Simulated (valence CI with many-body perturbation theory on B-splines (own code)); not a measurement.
**Md⁸⁸⁺: electric-dipole lines**

Calculated by valence CI with perturbative core correlation (CI+MBPT): three valence electrons over a frozen Dirac-Fock core [Ne], a basis of 11 s, 11 p, 9 d, 7 f, 5 g, 2 h, 1 i functions for each j, with the one-electron correlation potential Σ1 (screened to all orders), the two-electron term Σ2, the three-electron term Σ3, Breit, model QED; selected single and double excitations, second order for the rest (own B-spline code, finite nucleus).

The last digits are not significant, and no measured levels were compared; by estimate large intervals hold to a few tenths of a per cent, small ones and those within an open d or f shell to about a per cent.

Lines 151 to 200 of 277 in falling wavelength, among levels below 39245 × 10³ cm⁻¹, chosen from the strongest by gf and those to the six lowest levels. Wavelengths and rates use the calculated energies. Electric multipoles are in the length gauge, E1 and E2 with the static RPA response of the core. Weak lines are less certain than strong ones. Lines between different terms over intervals too small for the method are left out, as are lines whose strength nearly cancels. The highest levels of a list are the least certain.

Levels are named by their leading jj configuration (3d3/2^4 stands for four electrons in 3d with j = 3/2), which in mixed levels can hold well under half, so a name can repeat and another be missing. Letters in brackets count levels of one name in rising energy.

```tsv
λ vac (Å)	Upper	Lower	A (s⁻¹)	S (a.u.) with core polarisation	S without
6.137	(3s 3d3/2 3d5/2) J=7/2 [a]	(3s 3p1/2 3d5/2) J=5/2 [b]	9.65e+11	8.81e-04	8.89e-04
6.136	(3s 3p3/2^2) J=1/2	(3s^2 3p3/2) J=3/2	4.28e+13	9.77e-03	9.87e-03
6.134	(3s 3p1/2 3p3/2) J=1/2	(3s^2 3p1/2) J=1/2	5.86e+13	1.33e-02	1.35e-02
6.133	(3s 3p3/2 3d3/2) J=5/2 [a]	(3s 3p1/2 3p3/2) J=3/2 [a]	5.91e+12	4.04e-03	4.09e-03
6.133	(3s 3p3/2 3d3/2) J=5/2 [b]	(3s 3p1/2 3p3/2) J=3/2 [b]	1.40e+13	9.57e-03	9.67e-03
6.126	(3p1/2 3p3/2 3d3/2) J=3/2 [a]	(3s 3p1/2 3d3/2) J=3/2 [a]	2.19e+13	9.95e-03	1.01e-02
6.125	(3s 3d3/2^2) J=5/2	(3s 3p1/2 3d3/2) J=3/2 [b]	8.00e+13	5.45e-02	5.51e-02
6.124	(3p1/2 3p3/2 3d3/2) J=3/2 [b]	(3s 3p1/2 3d3/2) J=1/2	4.63e+13	2.10e-02	2.12e-02
6.124	(3s 3d3/2 3d5/2) J=5/2 [a]	(3s 3p1/2 3d5/2) J=7/2	4.23e+12	2.88e-03	2.91e-03
6.123	(3p1/2 3p3/2 3d5/2) J=7/2 [b]	(3s 3p1/2 3d5/2) J=5/2 [a]	1.51e+13	1.36e-02	1.38e-02
6.121	(3s 3p3/2 3d5/2) J=3/2 [b]	(3s^2 3d5/2) J=5/2	5.40e+13	2.44e-02	2.47e-02
6.114	(3s 3p3/2 3d5/2) J=5/2 [b]	(3s^2 3d5/2) J=5/2	5.02e+13	3.40e-02	3.43e-02
6.114	(3s 3p3/2 3d3/2) J=3/2 [a]	(3s 3p1/2 3p3/2) J=5/2	8.70e+11	3.92e-04	3.97e-04
6.110	(3p1/2 3p3/2 3d3/2) J=1/2 [a]	(3s 3p1/2 3d3/2) J=3/2 [a]	3.92e+13	8.84e-03	8.93e-03
6.106	(3s 3d3/2^2) J=3/2	(3p1/2^2 3p3/2) J=3/2	1.77e+13	7.98e-03	8.07e-03
6.104	(3s 3p3/2^2) J=3/2	(3s^2 3p3/2) J=3/2	8.70e+13	3.90e-02	3.95e-02
6.091	(3s 3p3/2 3d3/2) J=7/2	(3s 3p1/2 3p3/2) J=5/2	3.19e+13	2.85e-02	2.88e-02
6.091	(3s 3d3/2 3d5/2) J=7/2 [a]	(3s 3p1/2 3d5/2) J=7/2	3.06e+13	2.73e-02	2.76e-02
6.090	(3p1/2 3p3/2 3d5/2) J=5/2 [b]	(3s 3p1/2 3d5/2) J=5/2 [a]	1.17e+13	7.81e-03	7.89e-03
6.090	(3p1/2 3p3/2 3d3/2) J=5/2 [b]	(3p1/2^2 3p3/2) J=3/2	1.51e+13	1.01e-02	1.02e-02
6.085	(3p1/2 3p3/2 3d3/2) J=5/2 [b]	(3s 3p1/2 3d3/2) J=5/2	1.89e+13	1.26e-02	1.27e-02
6.084	(3p1/2 3p3/2^2) J=3/2	(3s 3p1/2 3p3/2) J=3/2 [a]	6.99e+12	3.11e-03	3.14e-03
6.083	(3s 3p3/2 3d3/2) J=3/2 [b]	(3s 3p1/2 3p3/2) J=1/2	3.19e+13	1.42e-02	1.43e-02
6.071	(3p1/2 3p3/2 3d3/2) J=1/2 [b]	(3p1/2^2 3p3/2) J=3/2	2.86e+13	6.31e-03	6.39e-03
6.068	(3s 3p3/2 3d3/2) J=5/2 [b]	(3s 3p1/2 3p3/2) J=5/2	4.30e+13	2.85e-02	2.88e-02
6.060	(3s 3p1/2 3d3/2) J=1/2	(3s 3p1/2^2) J=1/2	4.41e+13	9.69e-03	9.80e-03
6.058	(3s 3d3/2 3d5/2) J=5/2 [b]	(3s 3p1/2 3d5/2) J=3/2	2.32e+13	1.53e-02	1.55e-02
6.052	(3s 3d3/2 3d5/2) J=5/2 [a]	(3s 3p1/2 3d5/2) J=5/2 [a]	3.07e+13	2.02e-02	2.04e-02
6.050	(3p1/2 3d3/2^2) J=1/2	(3p1/2^2 3d3/2) J=3/2	3.38e+13	7.40e-03	7.49e-03
6.048	(3s 3d3/2 3d5/2) J=7/2 [b]	(3s 3p1/2 3d5/2) J=5/2 [b]	4.61e+13	4.03e-02	4.07e-02
6.047	(3s 3d3/2^2) J=1/2	(3s 3p1/2 3d3/2) J=3/2 [b]	5.81e+13	1.27e-02	1.28e-02
6.045	(3s 3d3/2 3d5/2) J=5/2 [b]	(3s 3p1/2 3d5/2) J=5/2 [b]	3.35e+13	2.19e-02	2.22e-02
6.045	(3p1/2 3d3/2^2) J=3/2	(3p1/2^2 3d3/2) J=3/2	6.62e+13	2.89e-02	2.92e-02
6.039	(3s 3p3/2 3d3/2) J=1/2 [a]	(3s 3p1/2 3p3/2) J=3/2 [a]	3.32e+13	7.21e-03	7.30e-03
6.033	(3s 3d3/2 3d5/2) J=9/2	(3s 3p1/2 3d5/2) J=7/2	5.90e+13	6.39e-02	6.47e-02
6.029	(3s 3p3/2 3d3/2) J=3/2 [a]	(3s 3p1/2 3p3/2) J=3/2 [a]	6.18e+13	2.68e-02	2.71e-02
6.029	(3p1/2 3p3/2 3d5/2) J=3/2 [b]	(3s 3p1/2 3d5/2) J=5/2 [a]	1.23e+13	5.31e-03	5.37e-03
6.022	(3s 3d3/2 3d5/2) J=3/2 [b]	(3s 3p1/2 3d5/2) J=3/2	4.16e+13	1.79e-02	1.81e-02
6.022	(3s 3d3/2 3d5/2) J=3/2 [a]	(3s 3p1/2 3d5/2) J=5/2 [a]	2.79e+13	1.20e-02	1.21e-02
6.020	(3s 3d3/2 3d5/2) J=7/2 [a]	(3s 3p1/2 3d5/2) J=5/2 [a]	1.03e+13	8.89e-03	8.99e-03
6.013	(3s 3p3/2 3d3/2) J=3/2 [b]	(3s 3p1/2 3p3/2) J=3/2 [b]	4.82e+13	2.07e-02	2.09e-02
6.010	(3s 3d3/2 3d5/2) J=3/2 [b]	(3s 3p1/2 3d5/2) J=5/2 [b]	2.46e+13	1.05e-02	1.07e-02
6.010	(3s 3d3/2^2) J=3/2	(3s 3p1/2 3d3/2) J=3/2 [a]	4.08e+13	1.75e-02	1.77e-02
6.003	(3s 3d3/2 3d5/2) J=7/2 [b]	(3s 3p1/2 3d5/2) J=7/2	8.60e+12	7.34e-03	7.42e-03
6.001	(3s 3d3/2 3d5/2) J=5/2 [b]	(3s 3p1/2 3d5/2) J=7/2	3.87e+12	2.48e-03	2.51e-03
6.000	(3p1/2 3p3/2^2) J=1/2	(3s 3p1/2 3p3/2) J=3/2 [a]	5.31e+10	1.13e-05	1.15e-05
5.999	(3p1/2 3p3/2 3d3/2) J=3/2 [b]	(3p1/2^2 3p3/2) J=3/2	4.12e+13	1.76e-02	1.78e-02
5.997	(3s 3p1/2 3d3/2) J=3/2 [b]	(3s 3p1/2^2) J=1/2	8.25e+13	3.51e-02	3.55e-02
5.997	(3s 3p3/2 3d3/2) J=1/2 [b]	(3s 3p1/2 3p3/2) J=1/2	5.38e+13	1.14e-02	1.16e-02
5.989	(3s^2 3d3/2) J=3/2	(3s^2 3p1/2) J=1/2	8.46e+13	3.59e-02	3.63e-02
```

Run time: the calculation behind this needed 82 s (wall time) on one thread of Arm Neoverse V2. The host was shared, so the time is rough.
